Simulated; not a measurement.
Two isomers of C3H10BN: A = `CBC(C)N`, B = `CCBNC`.

Computed with an electronic-structure code on PBE0-D4/def2-TZVP structures; ΔE is electronic, products minus reactants. CBS: MP2 limit from def2 TZ/QZ plus the TZ coupled-cluster correction, frozen cores. DFT in def2-TZVPP. B3LYP here is the variant with VWN-RPA as its local correlation; programs differ in this. Each species was taken in one conformer, which may not be the lowest.

A:

```xyz
15

C     1.9190   -0.4010   -0.7565
B     0.5941    0.4123   -0.7831
C    -0.4665    0.3807    0.3693
C    -1.8630    0.1031   -0.1879
N    -0.1761   -0.5729    1.4326
H     2.6498    0.2209   -0.2138
H     1.8400   -1.3385   -0.2005
H     2.3564   -0.5826   -1.7398
H     0.3628    1.1676   -1.6906
H    -0.4836    1.4325    0.7307
H    -2.6138    0.1562    0.6069
H    -1.9143   -0.8997   -0.6189
H    -2.1343    0.8291   -0.9567
H    -0.8256   -0.4675    2.2031
H     0.7549   -0.4404    1.8053
```

B:

Z-matrix (Å, degrees):
```
C
C 1 1.523
H 1 1.095 2 111.5
H 1 1.095 2 111.5 3 120.1
H 1 1.093 2 112.2 3 -120.0
B 2 1.573 1 117.0 3 -59.9
H 2 1.098 1 110.0 3 176.9
H 2 1.099 1 110.0 3 63.2
N 6 1.389 2 122.0 1 0.4
H 6 1.204 2 120.8 1 -179.7
C 9 1.443 6 127.1 2 179.9
H 9 1.009 6 119.0 2 -0.0
H 11 1.090 9 109.0 6 0.3
H 11 1.095 9 111.7 6 119.8
H 11 1.095 9 111.7 6 -119.2
```

Problem. Which isomer does CCSD(T)/CBS put lower? Give the gap. (Best estimate.)

Solution. Computed: B, by 32.8 kcal/mol.

Problem. Give E(B) − E(A) in kcal/mol with MP2/def2-TZVPP, PBE0-D4, CCSD(T)/def2-TZVPP, B3LYP, ωB97M-V, B2PLYP, r2SCAN-D4. (Best estimate.)

Solution. The program gave: MP2/def2-TZVPP -33.3, PBE0-D4 -32.9, CCSD(T)/def2-TZVPP -33.2, B3LYP -34.3, ωB97M-V -32.7, B2PLYP -34.0, r2SCAN-D4 -32.9. None reverses the order clearly.

Largest T1 diagnostic: 0.011.

Wall-clock times of runs on species here (15 atoms): PBE0-D4/def2-TZVPP single point (2 runs), 3.1 to 3.4 s each; r2SCAN-D4/def2-TZVPP single point (2 runs), 5.5 to 6 s each; wB97M-V/def2-TZVPP single point (2 runs), 13 to 14 s each; PBE0-D4/def2-TZVP relaxation (2 runs), 23 to 53 s each; CCSD(T)/def2-TZVPP single point (2 runs), 14 to 15 min each. They ran on 4 threads of Arm Neoverse V1. The hosts were shared, so the times are rough. The program was a development build.
